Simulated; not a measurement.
Species: Mn II. Configuration: [Ar] 3d5 4f1 (not the ground configuration). All-electron calculation, scalar-relativistic Kohn-Sham, r2SCAN, spin-unpolarised, spherical densities, finite nucleus; meta-GGA in the generalised Kohn-Sham scheme; Fermi nuclear charge, rms radius 3.7057 fm. Program: a radial shooting solver on a logarithmic mesh with Libxc functionals.

X-ray form factor f0, the Fourier transform of the density (f0(0) = 24):

sin(theta)/lambda (1/angstrom)  f0 (electrons)
0.05                                    22.822
0.1                                     21.815
0.15                                    20.590
0.2                                     19.085
0.25                                    17.481
0.3                                     15.895
0.4                                     13.054
0.5                                     10.838
0.6                                      9.241
0.8                                      7.369
1                                        6.356
1.25                                     5.393
1.5                                      4.483
2                                        2.958

Run time: the calculation behind this needed 0.1 s (wall time) on one thread (processor not recorded).
